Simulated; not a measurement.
Ideal-gas functions of ClH4OSi2, SMILES `[SiH2]O[SiH2]Cl` radical at 500 K and 1 bar, from a frequency run at PBE0-D4/def2-TZVP.

Molar mass 111.66 g/mol, point group C1 (symmetry number 1), electronic degeneracy 2, moments of inertia 72.067, 284.258, 347.761 u Å². Harmonic wavenumbers (cm⁻¹, unscaled): 38, 66, 79, 271, 534, 615, 636, 716, 734, 784, 896, 925, 969, 1121, 2174, 2212, 2259, 2272.

Use S(trans) = R[1.5 ln M + 2.5 ln T − 1.1517]; rotational temperatures θ = 24.2544 K / I; S(rot) = R[ln(√π/σ · √(T³/θAθBθC)) + 1.5]; for each mode x = 1.438777 ν̃/T, S = R[x/(eˣ − 1) − ln(1 − e⁻ˣ)] and H = RT x/(eˣ − 1); 1 cm⁻¹ = 0.0119627 kJ/mol; R = 8.31446 J/(mol·K).

By hand: the entropy, in J/(mol·K).

Translation 178.4. Rotation: θ = 0.3366, 0.0853, 0.0697 K, giving 120.6. Vibration, mode by mode: 26.72, 22.14, 20.65, 10.59, 5.52, 4.58, 4.36, 3.63, 3.49, 3.12, 2.42, 2.26, 2.05, 1.45, 0.12, 0.11, 0.09, 0.09, in all 113.4. Electronic 5.8. Sum 418.2 J/(mol·K).

By hand: H − E and G − E in kJ/mol, counted from the electronic energy.

Zero-point energy ½ × 17301 × 0.0119627 = 103.5; thermal vibration 25.6; translation, rotation and pV give 4 RT = 16.6. H − E = 145.7 kJ/mol, and G − E = 145.7 − 500 × 418.2/1000 = -63.4 kJ/mol.

Vibration gives 27 % of the entropy, 69.5 J/(mol·K) of it from the modes under 150 cm⁻¹: soft modes count most, and the harmonic formula is weakest for them. The sum counts one conformer and one mirror image; others add a mixing term.

Wall-clock times of runs on this molecule (8 atoms): PBE0-D4/def2-TZVP vibrational analysis, 2 min; PBE0-D4/def2-TZVP relaxation, 2.9 min. They ran on 4 threads of Arm Neoverse V1. The hosts were shared, and the program was a development build.
